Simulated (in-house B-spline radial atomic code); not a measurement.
Successive ionisation energies of rutherfordium; each step leads to the configuration of the next row (after the last: [Ne] 3s1). Dirac energy differences include first-order Breit, QED and recoil terms. NIST's values go from ground level to ground level; the uncertainty of those that are theory runs from under 0.1 % in few-electron ions to several per cent in heavy many-electron ones. Computed with a B-spline radial code for spherical atoms: Dirac-Hartree-Fock, average of the configuration, finite nuclei.

```csv
ion,configuration,ionisation energy (eV),tabulated value (eV),tabulated kind,computed minus tabulated (eV),highest orbital,largest mean radius (bohr)
Rf80+,[Ar] 3d6,11124.1,10980,tabulated theory,144,3d5/2,0.12803
Rf81+,[Ar] 3d5,11333.0,11180,tabulated theory,153,3d5/2,0.12751
Rf82+,[Ar] 3d4,11543.6,11750,tabulated theory,-206,3d5/2,0.127
Rf83+,[Ar] 3d3,?,?,tabulated theory,?,?,?
Rf84+,[Ar] 3d2,?,?,tabulated theory,?,?,?
Rf85+,[Ar] 3d1,12185.1,12410,tabulated theory,-225,3d5/2,0.12547
Rf86+,[Ne] 3s2 3p6,13654.0,13010,tabulated theory,644,3p3/2,0.12497
Rf87+,[Ne] 3s2 3p5,13850.5,13190,tabulated theory,661,3p3/2,0.12446
Rf88+,[Ne] 3s2 3p4,14048.2,13400,tabulated theory,648,3p3/2,0.12399
Rf89+,[Ne] 3s2 3p3,14246.9,13600,tabulated theory,647,3p3/2,0.12353
Rf90+,[Ne] 3s2 3p2,14446.7,15800,tabulated theory,-1353,3p3/2,0.12307
Rf91+,[Ne] 3s2 3p1,?,?,tabulated theory,?,?,?
Rf92+,[Ne] 3s2,16450.6,16400,tabulated theory,51,3s1/2,0.11363
```

Fill in the row of Rf83+.

ionisation energy (eV): 11755.8; tabulated value (eV): 11960; computed minus tabulated (eV): -204; highest orbital: 3d5/2; largest mean radius (bohr): 0.12649.

Fill in the row of Rf84+.

ionisation energy (eV): 11969.6; tabulated value (eV): 12200; computed minus tabulated (eV): -230; highest orbital: 3d5/2; largest mean radius (bohr): 0.12598.

Fill in the row of Rf91+.

ionisation energy (eV): 14647.6; tabulated value (eV): 16000; computed minus tabulated (eV): -1352; highest orbital: 3p3/2; largest mean radius (bohr): 0.12261.

Where a p, d or f electron is removed, the computed value is a mean over both j, so it misses the tabulated one by a part of the spin-orbit splitting; averaging over terms and missing correlation add to the gap, relatively most at low charge.

Timing: 14 timed runs behind this needed 0.37 to 0.73 s of wall time each (median 0.45 s), on one thread (processor not recorded).
